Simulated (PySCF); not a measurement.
A species of formula C7H8F2 has this rotational fingerprint, computed with CAM-B3LYP/def2-SVPD in PySCF (dipole) on a GFN2-xTB geometry, gas phase:

| Item | Value |
| --- | --- |
| Rotational constants | A = 3566, B = 748.9, C = 669.4 MHz |
| Dipole components | \|μa\| = 1.00 D, \|μb\| = 2.29 D, \|μc\| = 0.74 D |
| Inertial defect | -61.67 u·Å² |
| κ | -0.95 |

**Question.** Which structure is it? (One computed conformer of each.)
A. `[CH:1]#[C:2][C@@:3]1([F:4])[CH2:5][CH2:6][C@H:7]1[CH2:8][F:9]` with C6–C7–C8–F9 -74°, C2–C3–C5–C6 107°, C3–C5–C6–C7 12°, C5–C6–C7–C8 -132°, C2–C3–C7–C6 -105°
B. `[CH2:1]=[CH:2][CH2:3]/[CH:4]=[CH:5]\[C:6]([F:7])=[CH:8]\[F:9]` with C1–C2–C3–C4 116°, C2–C3–C4–C5 -115°, C4–C5–C6–F7 0°
C. `[CH2:1]=[CH:2][CH2:3][C:4](=[CH2:5])[CH:6]=[C:7]([F:8])[F:9]` with C1–C2–C3–C4 -126°, C2–C3–C4–C5 -100°, C3–C4–C6–C7 7°
D. `[CH:1]#[C:2][C@@H:3]1[CH2:4][CH2:5][C@@H:6]([F:7])[C@@H:8]1[F:9]` with C2–C3–C4–C5 -165°, C3–C4–C5–C6 34°, C4–C5–C6–F7 -132°, C5–C6–C8–F9 105°
E. `[CH3:1][C@:2]1([F:3])[CH:4]=[CH:5][C:6]([F:7])=[CH:8][CH2:9]1` with C1–C2–C4–C5 -95°, C4–C5–C6–F7 171°, C6–C8–C9–C2 25°, C1–C2–C9–C8 85°

**Answer.** B. It is C=CC/C=C\C(F)=C\F, a near-prolate asymmetric top, point group C1. The candidates at the same level (rigid rotor, commonest isotopes):

```tsv
SMILES	A (MHz)	B (MHz)	C (MHz)	μa (D)	μb (D)	μc (D)	Δ (u·Å²)	point group	rotor
C=CCC(=C)C=C(F)F	1981	1328	871.4	1.11	0.95	0.06	-55.86	C1	asymmetric top
C=CC/C=C\C(F)=C\F	3566	748.9	669.4	1.00	2.29	0.74	-61.67	C1	near-prolate asymmetric top
C[C@]1(F)C=CC(F)=CC1	3379	1120	1025	0.25	0.23	0.78	-107.67	C1	near-prolate asymmetric top
C#C[C@@]1(F)CC[C@H]1CF	2150	1247	1044	0.88	0.27	1.80	-156.67	C1	asymmetric top
C#C[C@@H]1CC[C@@H](F)[C@@H]1F	3011	1164	997.8	0.12	1.70	0.14	-95.44	C1	asymmetric top
```

`C=CCC(=C)C=C(F)F` has B 77 % too high; `C#C[C@@H]1CC[C@@H](F)[C@@H]1F` has B 55 % too high; `C#C[C@@]1(F)CC[C@H]1CF` has B 66 % too high; `C[C@]1(F)C=CC(F)=CC1` has C 53 % too high. No structure here is proved a minimum.

Cost: 5 timed runs behind this (TDDFT CAM-B3LYP/def2-SVPD; inputs of 17 atoms) took 87 s to 2.5 min of wall time each (median 2.2 min), on one thread of various Arm Neoverse and Intel Xeon processors. The hosts were shared, so the times are rough.
